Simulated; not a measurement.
The numbers below are computed, except where a source is named.
Q: At4+, configuration [Hg] 6p1. Code: a radial shooting solver on a logarithmic mesh with Libxc functionals. Model: scalar-relativistic Kohn-Sham, PBEsol, spin-polarised, spherical densities, finite nucleus; open shells are filled with parallel spins first (spin-orbit coupling, left out, can overturn this in heavy ions); Fermi nuclear charge, rms radius 5.5391 fm. Some entries of the table are withheld. Estimate them.

orbital  occ.  eigenvalue (eV)  r(max) (bohr)
1s up       1        -95867.98       0.009306
1s down     1        -95867.96       0.009306
2s up       1        -17417.06        0.05435
2s down     1        -17417.05        0.05435
2p up       3        -14828.33        0.04556
2p down     3        -14828.31        0.04556
3s up       1        -4281.736         0.1533
3s down     1        -4281.719         0.1533
3p up       3        -3546.903         0.1542
3p down     3        -3546.884         0.1542
3d up       5        -2829.532         0.1257
3d down     5        -2829.514         0.1257
4s up       1        -1040.502         0.3435
4s down     1        -1040.475         0.3435
4p up       3        -799.7001         0.3637
4p down     3        -799.6706         0.3637
4d up       5        -531.0436         0.3685
4d down     5        -531.0107         0.3685
4f up       7        -237.0591         0.3273
4f down     7        -237.0227         0.3273
5s up       1        -228.5901         0.7357
5s down     1        -228.5137         0.7357
5p up       3              (1)         0.8190
5p down     3              (2)         0.8191
5d up       5         -81.4423         0.9633
5d down     5         -81.2365         0.9628
6s up       1         -58.4096            (3)
6s down     1         -57.4575            (4)
6p up       1         -42.6203          1.978
6p down     0         -41.4987          1.969

A: 
(1) 5p up eigenvalue (eV): -158.9539
(2) 5p down eigenvalue (eV): -158.8704
(3) 6s up r(max) (bohr): 1.663
(4) 6s down r(max) (bohr): 1.653

Timing: the run behind this took 0.33 s on one thread (processor not recorded).
